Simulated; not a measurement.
Consider the ligand exchange at a B–O bond: `BOC(C)F` + `CCN` → `BNCC` + `CC(O)F`.

Program: an electronic-structure code. Geometries: PBE0-D4/def2-TZVP. ΔE: electronic, gas phase. CCSD(T)/CBS is the MP2 limit (def2-TZVPP, def2-QZVPP) plus CCSD(T) − MP2 in def2-TZVPP, frozen cores. DFT in def2-TZVPP. Each species was taken in one conformer, which may not be the lowest.

```tsv
level	ΔE (kJ/mol)
r2SCAN-D4	-23.8
HF/def2-QZVPP	-10.0
```

Problem. What does CCSD(T)/CBS give? (An estimate is asked.)

Solution. The program gave: -21.4 kJ/mol. The listed levels differ from it by -2.4, 11.4 kJ/mol.

Largest T1 diagnostic among the species: 0.013.

In def2-TZVPP, CCSD(T) changes the Hartree–Fock value by −9.9 kJ/mol (the triples alone add −1.1 kJ/mol) and MP2 changes it by −11.6 kJ/mol.

CCSD(T)/CBS has its own doubt, a few kJ/mol and more with outer-core shells, so smaller differences from it don't rank the levels.

Wall times of runs on species here: PBE0-D4/def2-TZVP vibrational analysis (3 runs), 47 s to 3.9 min each. They ran on 2 threads of Intel Xeon at 2.5 GHz (where recorded). Some shared hosts; development build.
